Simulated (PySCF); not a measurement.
Isomers of C2H7NO. Gas-phase values, no solvent. One relaxed conformer stands for each flexible species; it need not be the lowest. Strings in code marks are SMILES.

The S1 excitation (TDA) from two functionals at the same geometries (B3LYP-D3(BJ)/def2-TZVP), both in PySCF: PBE-D3(BJ)/def2-TZVP and B3LYP-D3(BJ)/def2-TZVP. B3LYP has the VWN-RPA correlation part, as in Gaussian. Excitations are Tamm–Dancoff values on a coarser integration grid. The basis has no diffuse functions, so Rydberg states are missing or too high.

```csv
species,B3LYP-D3(BJ)/def2-TZVP (eV)
`COCN`,6.59
"`C(O)NC` (C–N–C–O torsion 171°, N–C–O–H torsion -49°)",6.30
`C[C@@H](N)O`,6.82
```

### Question
What does PBE-D3(BJ)/def2-TZVP give for each?

### Answer

- `COCN`: 6.02
- `C(O)NC` (C–N–C–O torsion 171°, N–C–O–H torsion -49°): 5.83
- `C[C@@H](N)O`: 6.14
Over these rows, drawn at random from the members with no instability flagged (it was tested for open shells, ions and some series alone), PBE minus B3LYP-D3(BJ): mean -0.57 eV, from -0.68 eV to -0.47 eV.
